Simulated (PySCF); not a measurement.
**What settings do to a single point of [Re(CCH)4]+**

The sound run of [Re(CCH)4]+ (triplet) uses PySCF 2.14.0, UKS r2SCAN, Re def2-SVP with ECP60, C def2-SVP, H def2-SVP; non-relativistic Hamiltonian with scalar-relativistic core potentials where named; density fitting; no spin-orbit coupling, grid (50, 194), threshold 1e-8 Eh and 55 cycles, at the relaxed geometry:

```xyz
13

Re    0.0000    0.0000    0.0000
C     1.1129    1.1129    1.1129
C     1.8289    1.8289    1.8289
H     2.4531    2.4531    2.4531
C    -1.1129   -1.1129    1.1129
C    -1.8289   -1.8289    1.8289
H    -2.4531   -2.4531    2.4531
C     1.1129   -1.1129   -1.1129
C     1.8289   -1.8289   -1.8289
H     2.4531   -2.4531   -2.4531
C    -1.1129    1.1129   -1.1129
C    -1.8289    1.8289   -1.8289
H    -2.4531    2.4531   -2.4531
```

There Re1 has a Mulliken charge of 0.95 e and the dipole about the centre of mass is 0.00 D. Each run below changes one thing and starts from free metal ions and neutral atoms unless it says otherwise; with 55 cycles, smearing, a level shift and second-order steps follow where DIIS fails, and their cycles count. Energy shifts count from the sound run.

| change | outcome | cycles | energy shift (eV) | largest force component (eV/Å) | charge on Re1 (e) | dipole about the centre of mass (D) |
| --- | --- | --- | --- | --- | --- | --- |
| cycle limit 3 | not converged | 3 | – | – | – | – |
| H7 put 0.5 Å from Re1, limit 76 cycles | converged | 55 | 138.95 | 416.40 | 1.05 | 2.29 |
| all coordinates × 1.12 | converged | 36 | 6.41 | 3.19 | 1.11 | 0.01 |
| threshold 1e-06 | converged | 18 | 0.0000 | 0.01 | 0.95 | 0.02 |

**Question.** How does the run with this change end: start from a density of up to 30 smeared cycles (not counted)?

**Answer.** outcome converged, cycles 12, energy shift (eV) 0.0000, largest force component (eV/Å) 0.00, charge on Re1 (e) 0.95, dipole about the centre of mass (D) 0.00.

Unsound on purpose, so not properties of the compound: H7 put 0.5 Å from Re1, limit 76 cycles.

Started from ions, an open shell can land on another state than the sound run's, and that then enters the shifts.

Forces carry noise of the integration grid, about 0.01 to 0.03 eV/Å.

No frequency check is given that shows the relaxed geometry to be a minimum. Open shells may have lower solutions than the one found. No other spin state of this charge was computed.

Cost: 7 timed runs behind this (inputs of 13 atoms; 1 unconverged or failed) lasted 7.1 s to 2.9 min of wall time each (median 45 s), on 4 threads of Arm Neoverse V2. The hosts were shared with other jobs, which can slow a run.
